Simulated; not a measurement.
The numbers below are computed, except where a source is named.
Species: Lr. Configuration: [Rn] 5f14 7s2 7p(up 0.75, down 0.25) (fractional occupations, a model configuration). Code: a radial shooting solver on a logarithmic mesh with Libxc functionals. Model: non-relativistic Kohn-Sham, r2SCAN, spin-polarised, spherical densities, point nucleus; meta-GGA in the generalised Kohn-Sham scheme; relativity is left out, which matters for an element this heavy.

Radial electron density D(r) = 4 pi r^2 rho(r):

r (bohr),D(r) (e/bohr),spin D(r)
0.001558,17.52,-0.00000925
0.001829,22.83,-0.0000119
0.002163,29.82,-0.0000152
0.002559,38.47,-0.0000190
0.003003,48.37,-0.0000229
0.003552,60.48,-0.0000266
0.004168,73.44,-0.0000289
0.004931,87.99,-0.0000281
0.005833,102.6,-0.0000210
0.006845,115.4,-0.00000422
0.008097,126.1,0.0000301
0.009579,132.7,0.0000894
0.01124,134.5,0.000177
0.0133,132.1,0.000310
0.01573,127.8,0.000484
0.01846,125.5,0.000677
0.02184,129.3,0.000875
0.02583,142.0,0.00101
0.03031,161.0,0.00101
0.03586,181.9,0.000815
0.04242,194.6,0.000444
0.04978,193.5,0.0000721
0.05888,181.6,-0.0000624
0.06965,171.1,0.000311
0.08174,173.8,0.00106
0.09669,188.0,0.00169
0.1135,195.7,0.00144
0.1342,181.8,0.000303
0.1588,153.2,-0.000445
0.1863,137.5,0.000503
0.2204,144.3,0.00256
0.2607,151.5,0.00300
0.306,132.0,0.00110
0.362,90.12,-0.00000641
0.4282,59.27,0.00286
0.5025,54.60,0.00630
0.5944,59.50,0.00460
0.7031,54.77,-0.000740
0.8251,41.27,-0.000438
0.9761,27.49,0.00952
1.155,18.81,0.0212
1.355,13.65,0.0226
1.603,9.152,0.0114
1.896,5.259,-0.00152
2.225,2.696,-0.000196
2.632,1.387,0.0242
3.089,1.023,0.0638
3.654,0.9474,0.106
4.322,0.8165,0.131
5.072,0.5913,0.123
6,0.3379,0.0875
7.098,0.1511,0.0471
8.329,0.05509,0.0195
9.853,0.01487,0.00576
11.66,0.003107,0.00124
13.68,0.0005421,0.000207

D(r) has 5 maxima, at r = 0.0111, 0.0452, 0.113, 0.255, 0.609 bohr, and minima at 0.0185, 0.0731, 0.191, 0.479 bohr, inside which lie 1.89, 11.35, 31.41, 61.91 electrons.

The run behind this took 0.35 s on one thread (processor not recorded).
